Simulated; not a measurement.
Reaction (ligand exchange at a Ga–S bond): `CS[S][GaH][F]` + `CCO` → `CC[O][GaH][F]` + `CSS`

Isolated molecules relaxed with PBE0-D4/def2-TZVP; ΔE leaves out vibrations. CCSD(T)/CBS adds triple-zeta CCSD(T) − MP2 to the extrapolated MP2 energy (def2 sets, frozen cores). Functionals use def2-TZVPP. For Ga outer-core shells are correlated without core-valence functions, which leaves a few kJ/mol of doubt a bond. Scalar relativity is left out up to krypton. One conformer a species, not always the lowest.

```
        level  ΔE (kcal/mol)
      r2SCAN0            6.1
MP2/CBS(def2)            5.4
```

What does CCSD(T)/CBS give? (An estimate is asked.)

The program gave: +5.3 kcal/mol. The listed levels differ from it by 0.8, 0.1 kcal/mol.

Largest T1 diagnostic among the species: 0.014.

The D4 term adds +0.9 kcal/mol with B3LYP and +0.5 kcal/mol with PBE0; it sums over pairs of atoms, weighted by their polarisabilities, and B3LYP, whose exchange is more repulsive, gets the larger term. Leaving LDA and LC-ωPBE aside and taking each functional with its dispersion term where it has one, the values, not all of them listed here, spread over 3.3 kcal/mol, from CAM-B3LYP-D4 to HSE06-D4. At CCSD(T), def2-SVP lies −1.9 kcal/mol from the extrapolated value and def2-TZVPP −1.2 kcal/mol.

CCSD(T)/CBS has its own doubt, a few kJ/mol and more with outer-core shells, so smaller differences from it don't rank the levels.

B3LYP here is the variant with VWN-RPA as its local correlation; programs differ in this.

Wall-clock times of runs on species here (7 to 11 atoms): HSE06-D4/def2-TZVPP single point, 2.5 s on 2 threads; CAM-B3LYP-D4/def2-TZVPP single point (4 runs), 2.4 to 4.3 s each on 2 to 4 threads; CCSD(T)/def2-SVP single point (4 runs), 1 to 12 s each on 2 to 4 threads; CCSD(T)/def2-TZVPP single point (4 runs), 23 s to 5.2 min each on 2 to 4 threads. The processor was Arm Neoverse V2 (where recorded). Some hosts were shared, so the times are rough. The program was a development build.
